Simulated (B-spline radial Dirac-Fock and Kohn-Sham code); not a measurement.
**Magnetic form factor of the 6d shell of Am**

System: the Am atom in the configuration 1s2 2s2 2p6 3s2 3p6 3d10 4s2 4p6 4d10 4f14 5s2 5p6 5d10 5f7 6s2 6p6 6d1 7s1 (an excited configuration).

Calculated with a B-spline atomic structure program, using configuration-average Dirac-Fock orbitals. ⟨j_K⟩ is the integral of the 6d radial density with the spherical Bessel function j_K(4πsr), s = sin θ/λ.

| s (Å⁻¹) | ⟨j0⟩ | ⟨j2⟩ | ⟨j4⟩ |
| --- | --- | --- | --- |
| 0 | 1.0000 | 0.0000 | 0.0000 |
| 0.05 | 0.6919 | 0.1106 | 0.0086 |
| 0.1 | 0.2730 | 0.1964 | 0.0530 |
| 0.15 | 0.0675 | 0.1709 | 0.0873 |
| 0.2 | -0.0042 | 0.1171 | 0.0927 |
| 0.25 | -0.0203 | 0.0706 | 0.0823 |
| 0.3 | -0.0167 | 0.0376 | 0.0665 |
| 0.35 | -0.0080 | 0.0167 | 0.0505 |
| 0.4 | -0.0001 | 0.0047 | 0.0362 |
| 0.45 | 0.0051 | -0.0011 | 0.0245 |
| 0.5 | 0.0078 | -0.0030 | 0.0155 |
| 0.6 | 0.0076 | -0.0014 | 0.0044 |
| 0.7 | 0.0044 | 0.0017 | -0.0001 |
| 0.8 | 0.0014 | 0.0037 | -0.0008 |
| 0.9 | -0.0004 | 0.0040 | 0.0000 |
| 1 | -0.0010 | 0.0034 | 0.0011 |
| 1.1 | -0.0008 | 0.0024 | 0.0020 |
| 1.2 | -0.0002 | 0.0013 | 0.0024 |
| 1.4 | 0.0009 | 0.0000 | 0.0021 |
| 1.6 | 0.0012 | -0.0003 | 0.0012 |

Radial moments of the shell: ⟨r²⟩ = 21.22, ⟨r⁴⟩ = 1000, ⟨r⁶⟩ = 85680 in powers of bohr.
